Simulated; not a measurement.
The rhenium ion Re+, 74 electrons, occupied as [Xe] 4f14 5d5 6s1.

Method: Dirac Kohn-Sham, PBE, spin-unpolarised, spherical densities, finite nucleus; open shells fill j = l - 1/2 first; Fermi nuclear charge, rms radius 5.3698 fm; computed with a radial shooting solver on a logarithmic mesh with Libxc functionals.

Energy parts (Ry):
part                       energy
total                 -33429.3674
kinetic                37784.3614
electron-nucleus      -83575.5273
Hartree                13027.1918
exchange-correlation    -665.3933

Orbitals (lengths in bohr, moments of r in powers of bohr):
| orbital | occ. | eigenvalue (Ry) | <r^2> |
|---|---|---|---|
| 1s1/2 | 2 | -5258.052 | 0.0004481 |
| 2s1/2 | 2 | -911.4888 | 0.006820 |
| 2p1/2 | 2 | -872.3744 | 0.004860 |
| 2p3/2 | 4 | -766.5649 | 0.006057 |
| 3s1/2 | 2 | -211.4225 | 0.04448 |
| 3p1/2 | 2 | -193.9189 | 0.04075 |
| 3p3/2 | 4 | -170.9410 | 0.04730 |
| 3d3/2 | 4 | -141.4766 | 0.03659 |
| 3d5/2 | 6 | -136.4887 | 0.03839 |
| 4s1/2 | 2 | -44.53934 | 0.2193 |
| 4p1/2 | 2 | -37.22843 | 0.2256 |
| 4p3/2 | 4 | -31.86809 | 0.2604 |
| 4d3/2 | 4 | -19.85046 | 0.2822 |
| 4d5/2 | 6 | -18.85997 | 0.2952 |
| 4f5/2 | 6 | -3.73824 | 0.4132 |
| 4f7/2 | 8 | -3.55369 | 0.4266 |
| 5s1/2 | 2 | -6.78720 | 1.210 |
| 5p1/2 | 2 | -4.58052 | 1.469 |
| 5p3/2 | 4 | -3.77681 | 1.747 |
| 5d3/2 | 4 | -0.97447 | 3.959 |
| 5d5/2 | 1 | -0.90713 | 4.281 |
| 6s1/2 | 1 | -0.92433 | 9.354 |

The highest occupied level is 5d5/2 at -12.342 eV. The electron density at the nucleus is 1.547e+06 e/bohr^3. Summed over all electrons, <r^2> = 53.33 bohr^2, which gives a Langevin (diamagnetic) susceptibility term of -42.2 x 10^-6 cm^3/mol.

The run behind this took 0.17 s of wall time on one thread (processor not recorded).
